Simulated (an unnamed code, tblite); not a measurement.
Cost and result up the ladder for HfCp*H3 (C₁₀H₁₈Hf) (29 atoms). The state is a singlet with charge 0. Geometry: PBE-D4/def2-SVP.

```xyz
29

Hf    0.6139    0.9791   -1.4579
C     2.1541   -1.6829    0.3429
C     0.9351   -0.8124    0.2402
C     0.6989    0.4068    0.9628
C     1.6980    1.1061    1.8361
C    -0.6398    0.8436    0.6887
C    -1.3468    2.0155    1.3054
C    -1.2386   -0.1115   -0.2085
C    -2.6547   -0.0590   -0.7033
C    -0.2678   -1.1299   -0.4828
C    -0.4519   -2.3288   -1.3660
H     2.0309   -2.4288    1.1591
H     3.0647   -1.0941    0.5628
H     2.3429   -2.2436   -0.5925
H     1.4619    2.1819    1.9498
H     2.7268    1.0261    1.4291
H     1.7183    0.6594    2.8544
H    -2.0453    2.5001    0.5954
H    -1.9462    1.6906    2.1845
H    -0.6368    2.7911    1.6493
H    -2.9645    0.9722   -0.9689
H    -3.3581   -0.4161    0.0813
H    -2.8001   -0.6892   -1.6011
H    -1.3051   -2.2007   -2.0594
H    -0.6409   -3.2425   -0.7600
H     0.4508   -2.5328   -1.9790
H     0.5353    2.7942   -0.9787
H    -0.5144    0.5838   -2.9078
H     2.3792    0.4220   -1.7759
```

The unnamed code on 2 threads of AMD EPYC 7R13 on a shared host and a share (18 GiB) of an NVIDIA H100 80GB HBM3; xTB runs through tblite. Times are rough, summed over both states, and most runs start from the orbitals of an earlier one. PBE0-D4/def2-TZVP serves as the yardstick here, not as an exact answer. The other state is a doublet.

In the def2 sets Hf takes a core potential; there is no spin–orbit coupling. The xTB rows come from tblite. HSE06 is defined as in plane-wave codes, on full-range PBE exchange. Single mean-field runs in def2-TZVP are fitted with def2-universal-jkfit.

Run but left out: PBE-D4/def2-TZVP (charge +1 doublet: an occupied level 0.03 eV above an empty one).

Raw xTB energies of ions are shifted by several eV.

```csv
level,functions,wall time
GFN2-xTB,67,-
GFN1-xTB,85,-
HSE06-D4/def2-TZVP (with forces),458,12 s
PBE0-D4/def2-TZVP,458,13 s
```

(1) Estimate what each level gives for the vertical IE (eV).

Answers

(1) 
```
                           level  vertical IE (eV)  difference from PBE0-D4/def2-TZVP (eV)
                        GFN2-xTB             11.58                                    3.34
                        GFN1-xTB             12.71                                    4.47
HSE06-D4/def2-TZVP (with forces)              8.22                                   -0.02
               PBE0-D4/def2-TZVP              8.24                                    0.00
```
